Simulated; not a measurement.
A geometry optimisation was started from the structure below. [silene]+ (intended: bonds C1–Si2, C1–H3, C1–H4, Si2–H5, Si2–H6), torsions set: H3-C1-Si2-H5 = 0 deg.

```xyz
6

C     -0.9546    -0.0419    -0.0360
Si     0.7892     0.0346     0.0293
H     -1.5707     0.8390    -0.0881
H     -1.4936    -0.9734    -0.0229
H      1.5638     1.2683     0.0199
H      1.6660    -1.1266     0.0978
```
Charge +1, spin multiplicity 2.

Level of theory: frozen-core MP2/def2-TZVP, unrestricted.

After 6 energy evaluations the energy has fallen by 0.081 eV and the intended bonds are there. The end point (C2v): minimum. The set torsions now read 0°.

Final geometry:
```xyz
6

C     -0.9448    -0.0414    -0.0345
Si     0.8433     0.0370     0.0308
H     -1.5555     0.8539    -0.0863
H     -1.4770    -0.9869    -0.0244
H      1.5131     1.3351     0.0144
H      1.6211    -1.1977     0.1000
```

At the end point <S²> of the reference = 0.76. Bonds are judged by distance (1.2 times the sum of covalent radii, 1.32 for bridging hydrogen, 1.5 where pieces are held stiffly; atoms across a flat four-ring of two O, N, S or halogen bridges, and doubly bridged s-block atoms, are not joined).
